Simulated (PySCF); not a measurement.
These 2 structures share the formula C4H14InN. Theory: PBE0-D3(BJ)/def2-SVP geometry optimisation, gas phase, def2 core potentials past Kr (PySCF). One conformer each; no zero-point energy, no entropy. No frequencies were run at this level. Point groups hold within 0.08 Å.

Problem. Order them by energy at this level, lowest first, and give relative energies in kcal/mol.
A. In(NH2Me)Me3 (`C[NH2]->[In]([CH3])([CH3])[CH3]`)
B. In(NH2tBu)H3 (`[H][In]([H])([H])<-[NH2]C(C)(C)C`)

Solution. B (0.0), A (1.9).

Neighbours under 2.5 kcal/mol apart ([H][In]([H])([H])<-[NH2]C(C)(C)C and C[NH2]->[In]([CH3])([CH3])[CH3]) can change places with a better method, another conformer or zero-point energy.

| SMILES | E (Eh) | E rel (kcal/mol) | dipole (D) | point group | A, B, C (MHz) |
| --- | --- | --- | --- | --- | --- |
| [H][In]([H])([H])<-[NH2]C(C)(C)C | -405.31646 | 0.0 | 5.09 | near Cs | 4158, 774.7, 773.4 |
| C[NH2]->[In]([CH3])([CH3])[CH3] | -405.31337 | 1.9 | 4.27 | near Cs | 2125, 1400, 1385 |

Problem. How do the relative energies change in single points at KT2/pcSseg-1 (def2-TZVP on In) (no added dispersion term) on the same geometries?

Solution. 
```json
{"SMILES": "[H][In]([H])([H])<-[NH2]C(C)(C)C", "PBE0-D3(BJ)/def2-SVP (kcal/mol)": "0.0", "KT2/pcSseg-1 (def2-TZVP on In) (kcal/mol)": "0.9", "shift": "+0.9"}
{"SMILES": "C[NH2]->[In]([CH3])([CH3])[CH3]", "PBE0-D3(BJ)/def2-SVP (kcal/mol)": "1.9", "KT2/pcSseg-1 (def2-TZVP on In) (kcal/mol)": "0.0", "shift": "-1.9"}
```

Each column counts from its own lowest isomer. C[NH2]->[In]([CH3])([CH3])[CH3] becomes the lowest; the largest shift is 1.9 kcal/mol.

Wall times with 20 atoms in the input: KT2/pcSseg-1 In:def2-TZVP NMR shielding (2 runs), 41 to 54 s each; PBE0-D3(BJ)/def2-SVP geometry optimisation (2 runs), 99 s to 1.8 min each. They ran on one thread of Arm Neoverse V1 or Arm Neoverse V2. Each time covers all that its run computed. The hosts were shared with other jobs, which can slow a run.
